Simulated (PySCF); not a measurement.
GeH7NSi2, SMILES [SiH2]1[NH][GeH2][SiH2]1. Atoms are numbered in the order given.

```xyz
11

N     -1.3847     0.1789     0.0000
Si    -0.5918     1.7346     0.0000
Si     1.4779     0.6339     0.0000
Ge    -0.0887    -1.1561     0.0000
H     -2.3860     0.0139     0.0000
H     -0.8806     2.5832     1.1986
H     -0.8806     2.5832    -1.1986
H      2.3246     0.7563    -1.2209
H      2.3246     0.7563     1.2209
H     -0.1880    -2.0542    -1.2492
H     -0.1880    -2.0542     1.2492
```

Geometry optimised at ωB97X-D3(BJ)/def2-SVP. This is a generated structure with no PubChem entry under its InChIKey; it may be hypothetical.

Method: PBE/def2-TZVP (PySCF).

ESP charges are fitted to the potential on shells at 1.4 to 2.0 van der Waals radii. Atomic charges (e):

```tsv
atom	Löwdin	ESP fit	Mulliken	meta-Löwdin	IAO
N1	-0.26	-0.57	-0.50	-0.72	-0.86
Si2	0.05	0.29	0.22	0.47	0.60
Si3	0.05	-0.04	-0.07	0.07	0.12
Ge4	0.25	0.23	0.27	0.36	0.45
H5	0.15	0.33	0.21	0.23	0.26
H6	-0.04	-0.08	-0.04	-0.10	-0.13
H7	-0.04	-0.08	-0.04	-0.10	-0.13
H8	-0.02	0.00	0.00	-0.04	-0.07
H9	-0.02	0.00	0.00	-0.04	-0.07
H10	-0.06	-0.05	-0.02	-0.06	-0.08
H11	-0.06	-0.05	-0.02	-0.06	-0.08
```
